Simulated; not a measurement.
Program: an electronic-structure code. Geometries: PBE0-D4/def2-TZVP. ΔE: electronic, gas phase. CCSD(T)/CBS adds triple-zeta CCSD(T) − MP2 to the extrapolated MP2 energy (def2 sets, frozen cores). This one scheme is used for every species. DFT in def2-TZVPP. B3LYP here is the variant with VWN-RPA as its local correlation; programs differ in this. Each species was taken in one conformer, which may not be the lowest.

Reaction (cleavage of the Si–Si bond): `C#C[SiH2][SiH2]C` + H₂S → `C#C[SiH2]S` + `C[SiH3]`

`C#C[SiH2][SiH2]C`:

```xyz
13

C    -1.962    0.490    2.224
C    -1.577   -0.245    1.348
Si   -0.942   -1.288   -0.012
Si    0.450    0.039   -1.349
C     1.786    0.844   -0.310
H    -2.308    1.133    3.001
H    -0.191   -2.425    0.586
H    -2.095   -1.835   -0.775
H    -0.390    1.072   -2.016
H     1.051   -0.815   -2.414
H     1.338    1.447    0.483
H     2.424    0.090    0.156
H     2.416    1.493   -0.922
```

H₂S:

Z-matrix (Å, degrees):
```
S
H 1 1.341
H 1 1.341 2 92.3
```

`C#C[SiH2]S`:

```xyz
8

C    -0.491    1.793    1.453
C    -0.380    0.818    0.754
Si   -0.207   -0.652   -0.303
S     1.683   -0.448   -1.274
H    -0.588    2.656    2.072
H    -1.319   -0.690   -1.285
H    -0.257   -1.874    0.535
H     1.558   -1.603   -1.952
```

`C[SiH3]`:

Cartesian coordinates in Å:
```
C 0.316 0.090 -0.931
Si -0.282 -0.080 0.833
H 0.568 1.128 -1.157
H -0.455 -0.234 -1.634
H 1.206 -0.520 -1.099
H 0.768 0.363 1.790
H -0.623 -1.496 1.140
H -1.497 0.749 1.059
```

```
             level  ΔE (kcal/mol)  difference from CCSD(T)/CBS
            PBE-D4          -10.2                          2.8
         r2SCAN-D4          -12.4                          0.6
           PBE0-D4          -11.1                          1.9
          B3LYP-D4          -12.3                          0.7
           ωB97X-V          -12.5                          0.5
           ωB97M-V          -13.7                         -0.7
            B2PLYP          -13.8                         -0.8
               PBE          -10.8                          2.2
            r2SCAN          -12.7                          0.3
              PBE0          -11.7                          1.3
             B3LYP          -13.2                         -0.2
     HF/def2-TZVPP          -15.8                         -2.8
    MP2/def2-TZVPP          -14.5                         -1.5
SCS-MP2/def2-TZVPP          -14.6                         -1.6
   CCSD/def2-TZVPP          -12.8                          0.2
CCSD(T)/def2-TZVPP          -12.5                          0.5
     HF/def2-QZVPP          -15.9                         -2.9
    MP2/def2-QZVPP          -14.8                         -1.8
SCS-MP2/def2-QZVPP          -14.9                         -1.9
      HF/CBS(def2)          -15.9                         -2.9
     MP2/CBS(def2)          -15.0                         -2.0
    CCSD/CBS(def2)          -13.2                         -0.2
       CCSD(T)/CBS          -13.0                            0
```

Largest T1 diagnostic among the species: 0.012.

The D4 term adds +0.9 kcal/mol with B3LYP and +0.6 kcal/mol with PBE0; it sums over pairs of atoms, weighted by their polarisabilities, and B3LYP, whose exchange is more repulsive, gets the larger term. From PBE to PBE0 (25 % exact exchange), in def2-TZVPP and without D4, ΔE moves by −0.9 kcal/mol. In def2-TZVPP, CCSD(T) changes the Hartree–Fock value by +3.3 kcal/mol (the triples alone add +0.3 kcal/mol) and MP2 changes it by +1.3 kcal/mol.

CCSD(T)/CBS has its own doubt, a few kJ/mol and more with outer-core shells, so smaller differences from it don't rank the levels.

Wall times of runs on species here (3 to 13 atoms): PBE-D4/def2-TZVPP single point (4 runs), 0.2 to 3.1 s each on 2 to 4 threads; B97M-V/def2-TZVPP single point (3 runs), 0.55 to 12 s each on 2 to 4 threads; B3LYP-D4/def2-TZVPP single point (4 runs), 0.25 to 6 s each on 2 to 4 threads; CCSD(T)/def2-QZVPP single point, 8 s on 2 threads; PBE0-D4/def2-TZVP vibrational analysis (3 runs), 2.9 s to 2 min each on 2 to 4 threads; CCSD(T)/def2-TZVPP single point (4 runs), 0.3 s to 2.6 min each on 2 to 4 threads. They ran on various AMD EPYC and Arm Neoverse processors (where recorded). Some hosts were shared, and the program was a development build.
